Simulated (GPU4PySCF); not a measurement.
**Exercise with solution: oscillator strength and radiative lifetime**

Hf(Cp)2(Cl)2 (C10H10Cl2Hf), SMILES [Cl][Hf+2][Cl].c1cc[cH-]c1.c1cc[cH-]c1 (of its parts, which are bonded in the computed structure), neutral, multiplicity 1.

Geometry optimised at ωB97X-D3(BJ)/def2-TZVP. The multiplicity is an assumed one; no other spin state was optimised. The isomer is the one that the SMILES or the coordinates give; other isomers of the formula were not compared. The def2 effective core potentials stand for the cores of Hf; spin–orbit coupling is left out.

TDDFT-PBE/def2-SVPD (GPU4PySCF) puts the first singlet state with f over 0.02 at 4.25 eV (vertical), with the transition dipole (-0.457, 0.433, 0.020) in atomic units.

Q: Find the oscillator strength, the wavelength and the radiative lifetime that this transition would have in vacuum if emission retraced absorption.

A: 
|μ|² = 0.3967 au, so |μ| = 1.60 D. ΔE = 4.25/27.211 = 0.1562 hartree. f = (2/3) ΔE |μ|² = 0.041 (the program prints 0.041).
λ = 1239.84/4.25 = 292 nm; ν = 34279 cm⁻¹.
Einstein's coefficient A = 0.6670 ν² f s⁻¹ (ν in cm⁻¹) = 3.2e7 s⁻¹, so τ = 1/A = 31 ns. This state is S3; the lower singlets have f = 0.007, 0.000. The figure is the radiative limit of this one transition; relaxation, internal conversion, crossing to triplets and a medium change what is measured.
